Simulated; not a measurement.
Results of a calculation; reference values are marked as such.
Q: These are the eigenvalues of the occupied orbitals of an atom or ion with whole-number occupations (hartree). Level of theory: Dirac Kohn-Sham, PBE, spin-unpolarised, spherical densities, finite nucleus; Fermi nuclear charge, rms radius of each element as measured or else 0.836 A^(1/3) + 0.57 fm (a radial shooting solver on a logarithmic mesh with Libxc functionals).

orbital  eigenvalue
1s1/2     -3923.766
2s1/2     -724.0780
2p1/2     -698.0287
2p3/2     -578.6132
3s1/2     -180.9178
3p1/2     -168.9602
3p3/2     -141.6942
3d3/2     -122.3147
3d5/2     -116.6885
4s1/2     -45.33009
4p1/2     -39.97492
4p3/2     -32.99083
4d3/2     -24.33767
4d5/2     -23.04259
4f5/2     -11.70460
4f7/2     -11.37842
5s1/2     -10.11974
5p1/2      -8.10108
5p3/2      -6.53483
5d3/2      -3.58256
5d5/2      -3.35565
6s1/2      -1.99332
6p1/2      -1.42897
6p3/2      -1.17513
7s1/2      -0.53769

Which element is it, and in what charge state? The configuration may be excited. Open shells, if any, fill j = l - 1/2 first.

A: Z = 89, actinium, charge +2: Ac2+ in [Rn] 7s1. The list shows which subshells hold electrons but not how many an open one holds; the 1s level, -3923.8 hartree, gives Z - s = 88.6 by -(Z - s)^2/2, which with screening and relativity narrows Z to a few neighbours, and the depths of the outer levels then fix element, charge and occupations together.

Timing: the calculation behind this took 0.32 s on one thread (processor not recorded).
